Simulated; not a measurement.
Reactions of C4H3F3 (`FC=CC=C(F)F`).

Computed with an electronic-structure code on PBE0-D4/def2-TZVP structures; ΔE is electronic, products minus reactants. CCSD(T)/CBS is the MP2 limit (def2-TZVPP, def2-QZVPP) plus CCSD(T) − MP2 in def2-TZVPP, frozen cores. This one scheme is used for every species, atoms too. Double bonds are as drawn, so ΔE can hold a change between cis and trans. DFT in def2-TZVPP. Open shells (•) are unrestricted, without spin–orbit coupling. Spin–orbit coupling would lower the free atoms: a little for C, F. Each species was taken in one conformer, which may not be the lowest.

```tsv
reaction	CCSD(T)/CBS(def2) (kcal/mol)
`F/C=C\C=C(F)F` + H₂O → `OC=C(F)F` + `C=CF`	22.1
`F/C=C\C=C(F)F` → `F/C=C/C(F)=C\F`	?
`F/C=C\C=C(F)F` + HCl → `F/C=C/Cl` + `C=C(F)F`	14.2
`F/C=C\C=C(F)F` → `FC1=C[C@H](F)[C@H]1F`	9.6
`F/C=C\C=C(F)F` → 4 C• + 3 F• + 3 H•	1038.5
`F/C=C\C=C(F)F` → `FC1C=CC1(F)F`	4.1
`F/C=C\C=C(F)F` → `CC#CC(F)(F)F`	?
`F/C=C\C=C(F)F` → `FCC#CC(F)F`	18.5
`F/C=C\C=C(F)F` + H₂ → `F/C=C\C=C/F` + H–F	-21.4
`F/C=C\C=C(F)F` + NH₃ → `NC=C(F)F` + `C=CF`	?
```

(1) Fill in the missing values. (Best estimate.)

Largest T1 diagnostic: 0.013, for `F/C=C\C=C/F`.

Results:

(1) Computed: `F/C=C\C=C(F)F` → `F/C=C/C(F)=C\F`: +7.8 kcal/mol; `F/C=C\C=C(F)F` → `CC#CC(F)(F)F`: +1.0 kcal/mol; `F/C=C\C=C(F)F` + NH₃ → `NC=C(F)F` + `C=CF`: +14.1 kcal/mol.

Wall-clock times of runs on species here (2 to 10 atoms): CCSD(T)/def2-QZVPP single point (5 runs), 0.15 to 10 s each on 2 threads; PBE0-D4/def2-TZVP vibrational analysis (16 runs), 0.15 s to 4 min each on 2 to 4 threads. They ran on various AMD EPYC, Arm Neoverse and Intel Xeon processors (where recorded). Some hosts were shared, so the times are rough. The program was a development build.
